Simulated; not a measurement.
System: C2HCl3, charge 0, singlet. C2HCl3 (SMILES ClC=C(Cl)Cl).
B3LYP-D3(BJ)/def2-TZVP minimum from the program:
```
C
C 1 1.3292
H 2 1.0787 1 120.82
Cl 1 1.7162 2 124.31 3 -180.00
Cl 2 1.7170 3 115.14 1 180.00
Cl 1 1.7297 2 120.07 3 0.00
```
Charge 0, spin multiplicity 1.

Total energies in hartree. Radicals and triplets start from unrestricted determinants; spin-orbit coupling is neglected. Correlated methods leave the cores frozen. No relativity. For partners of very few electrons the exact lower level stands in for a higher one. The restricted determinant of C2HCl3 (ClC=C(Cl)Cl, singlet) is unstable towards broken spin symmetry in at least one set run.

| species | HF/cc-pV(T+d)Z | CCSD(T)/cc-pV(T+d)Z | HF/cc-pV(Q+d)Z | CCSD(T)/cc-pV(Q+d)Z | CCSD(T)/cc-pV(D+d)Z | CCSDT(Q)/cc-pV(D+d)Z |
|---|---|---|---|---|---|---|
| 1: C2HCl3 (1,1,2-trichloroethene, SMILES ClC=C(Cl)Cl) | -1454.86297 | -1455.84118 | -1454.87875 | -1455.93390 | -1455.54610 | -1455.54907 |
| 2: Cl (doublet) | -459.48556 | -459.67356 | -459.48916 | -459.69449 | -459.60403 | -459.60445 |
| 3: C (triplet) | -37.69157 | -37.78076 | -37.69331 | -37.78654 | -37.76038 | -37.76071 |
| 4: H (doublet) | -0.49981 | -0.49981 | -0.49995 | -0.49995 | -0.49928 | -0.49928 |

### Question
Work out the enthalpy of formation at 298 K (by atomisation, with harmonic B3LYP-D3(BJ) thermal terms and the atoms' measured values of the G2/97 table; no spin-orbit terms) in kJ/mol: take Hartree-Fock from cc-pV(Q+d)Z, extrapolate the CCSD(T) correlation energy as X^-3 (X = 3, 4), and add CCSDT(Q) - CCSD(T) in cc-pV(D+d)Z. The further terms named in the bracket sum to +0.78408 hartree. 1 hartree = 2625.5 kJ/mol.

### Answer

Species 1: correlation (64·(-1.05515) - 27·(-0.97821))/37 = -1.11130; step -0.00297; E1 = -1454.87875 + (-1.11130) + (-0.00297) = -1455.99302
Species 2: correlation (64·(-0.20533) - 27·(-0.18800))/37 = -0.21798; step -0.00042; E2 = -459.48916 + (-0.21798) + (-0.00042) = -459.70756
Species 3: correlation (64·(-0.09323) - 27·(-0.08919))/37 = -0.09618; step -0.00033; E3 = -37.69331 + (-0.09618) + (-0.00033) = -37.78982
Species 4: correlation (64·(0.00000) - 27·(0.00000))/37 = 0.00000; step +0.00000; E4 = -0.49995 + (0.00000) + (+0.00000) = -0.49995
+1·E1 -3·E2 -2·E3 -1·E4 +0.78408 = -0.00667 hartree = -17.5 kJ/mol. Measured: -2.2 kcal/mol, -9.0 kJ/mol (CRC Handbook, as tabulated in the package chemicals); atomic spin-orbit terms, which the calculations lack, would raise the computed values. The composite differs from it by -8.5 kJ/mol; core, relativistic and spin-orbit terms are not in it.
